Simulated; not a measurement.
Reactions of `BC1BNC1`.

Calculated with an electronic-structure code (gas phase, PBE0-D4/def2-TZVP geometries, no zero-point term in ΔE). CCSD(T)/CBS is the MP2 limit (def2-TZVPP, def2-QZVPP) plus CCSD(T) − MP2 in def2-TZVPP, frozen cores. This one scheme is used for every species. DFT in def2-TZVPP. B3LYP here is the variant with VWN-RPA as its local correlation; programs differ in this. Each species was taken in one conformer, which may not be the lowest.

| reaction | HF/CBS(def2) (kJ/mol) | B2PLYP (kJ/mol) | PBE-D4 (kJ/mol) | B3LYP-D4 (kJ/mol) | CCSD(T)/CBS(def2) (kJ/mol) |
| --- | --- | --- | --- | --- | --- |
| `BC1BNC1` + `OC(F)Cl` → `BOC(F)Cl` + `B1CCN1` | -112 | -98 | -82 | -95 | -93 |
| `BC1BNC1` + `N=C(O)[SiH3]` → `B/N=C(/O)[SiH3]` + `B1CCN1` | -80 | -86 | -86 | -90 | -75 |
| `BC1BNC1` + `CC[SiH2]C` → `BCC[SiH2]C` + `B1CCN1` | 23 | 35 | 39 | 35 | 35 |
| `BC1BNC1` + `OC[SiH2]Cl` → `BOC[SiH2]Cl` + `B1CCN1` | -135 | -123 | -108 | -121 | -116 |
| `BC1BNC1` + `FC1N[SiH2]1` → `BN1[SiH2]C1F` + `B1CCN1` | -116 | -106 | -95 | -106 | -100 |
| `BC1BNC1` + `BO` → `BOB` + `B1CCN1` | -107 | -81 | -61 | -78 | -76 |

Largest T1 diagnostic: 0.015, for `B/N=C(/O)[SiH3]`.

Wall times of runs on species here (5 to 16 atoms): PBE-D4/def2-TZVPP single point (14 runs), 0.75 to 3.5 s each; PBE0-D4/def2-TZVP vibrational analysis (11 runs), 13 s to 2.7 min each. They ran on 2 to 4 threads of various AMD EPYC, Arm Neoverse and Intel Xeon processors (where recorded). Some hosts were shared, and the program was a development build.
